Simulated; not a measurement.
Input (RI-MP2/aug-cc-pV(T+d)Z):
A basis named .json is the Basis Set Exchange file of that set.

Input:
```yaml
crystal:
  periodic: [false, false, false]
  atoms:
    - {symbol: Si, position_ang: [0.07258649, -0.41862332, 0.20538925]}
    - {symbol: O, position_ang: [-0.18230483, 1.05176462, -0.29647378]}
    - {symbol: H, position_ang: [-0.94504931, -1.47873300, -0.25148890]}
    - {symbol: H, position_ang: [1.38727705, -1.07465746, -0.25217031]}
basis:
  gaussian:
    orbitals: aug-cc-pV_T+d_Z.json
    fitting: {mean_field: def2-universal-jkfit, correlation: aug-cc-pVTZ-RIFIT.json}
total_charge: -1
magnetization: {spin_polarized: true, initial_magnetization: 1}
correlation: {method: mp2, electrons: outside_noble_gas}
```

End of the output:

```
integrals: 0.06 GiB planned
241 factors; integrals over basis functions are off by at most 1.1e0 eV
345 factors; integrals over basis functions are off by at most 6.9e-1 eV
mean field: 0.25 GiB planned
mean field evaluation 1: about -9930.9847 eV, gradient 1.1e1 eV
mean field evaluation 2: about -9931.9902 eV, gradient 4.4e0 eV
mean field evaluation 4: about -9932.1931 eV, gradient 9.6e-1 eV
mean field evaluation 8: about -9932.2123 eV, gradient 5.1e-6 eV
mean field -9932.21229955 eV, -365.0020697130 hartree, gradient 5.1e-6 eV, S^2 0.762964; 1 other end points of the search recorded, 0 dependent functions left out
6 core orbitals not correlated
reference -9932.21229955 eV, -365.0020697130 hartree; 7, 6 occupied and 134, 135 virtual orbitals, 345 factors
second order -10.32451674 eV of doubles, -0.00000000 eV of singles
Total energy: -9942.53681629 eV, -365.3814887051 hartree
```
